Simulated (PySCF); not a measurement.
Geometry:
```csv
atom,x (Å),y (Å),z (Å)
Ga1,0.712,1.567,-0.521
F2,1.444,3.088,-1.000
N3,1.610,0.019,-0.878
C4,2.885,0.038,-1.592
Ga5,0.856,-1.550,-0.331
F6,1.721,-3.055,-0.596
N7,-0.747,-1.602,0.537
C8,-1.339,-2.873,0.950
Ga9,-1.597,-0.020,0.855
F10,-3.127,-0.037,1.715
N11,-0.886,1.585,0.357
C12,-1.587,2.838,0.628
H13,2.759,-0.134,-2.675
H14,3.391,1.010,-1.478
H15,3.571,-0.738,-1.218
H16,-0.565,-3.613,1.209
H17,-1.962,-3.321,0.156
H18,-1.984,-2.748,1.834
H19,-0.881,3.676,0.740
H20,-2.175,2.777,1.558
H21,-2.288,3.109,-0.181
```

Geometry: PBE0-D3(BJ)/def2-SVP; GIAO absolute shieldings from PySCF 2.14, gas phase, non-relativistic, averaged over equivalent atoms.

At B3LYP/pcSseg-1 (pcSseg-2 on Ga) (387 basis functions):
| atoms | σ (ppm) |
| --- | --- |
| Ga1/Ga5/Ga9 | 1411.7 |
| F2/F6/F10 | 366.3 |
| N3/N7/N11 | 198.4 |
| C4/C8/C12 | 142.1 |
| H13/H14/H15/H16/H17/H18/H19/H20/H21 | 28.24 |

Predict the values at PBE0/pcSseg-1 (pcSseg-2 on Ga) on the same geometry.

Answers


```tsv
atoms	σ at PBE0/pcSseg-1 (pcSseg-2 on Ga)	change
Ga1/Ga5/Ga9	1438.9	+27.2
F2/F6/F10	375.0	+8.7
N3/N7/N11	211.6	+13.2
C4/C8/C12	148.2	+6.1
H13/H14/H15/H16/H17/H18/H19/H20/H21	28.16	-0.08
```

The largest change is at Ga1/Ga5/Ga9 (Ga bonded to F, 2 N). Cost: 387 basis functions.

Relativistic effects, spin–orbit coupling among them, are left out; they matter for Ga and for the light atoms bonded to it.

Wall-clock times with 21 atoms in the input: B3LYP/pcSseg-1 Ga:pcSseg-2 NMR shielding, 1.9 min; PBE0/pcSseg-1 Ga:pcSseg-2 NMR shielding, 2.3 min. They ran on 2 threads of Intel Xeon Platinum 8375C. This isn't a like-for-like benchmark. The hosts were shared with other jobs.
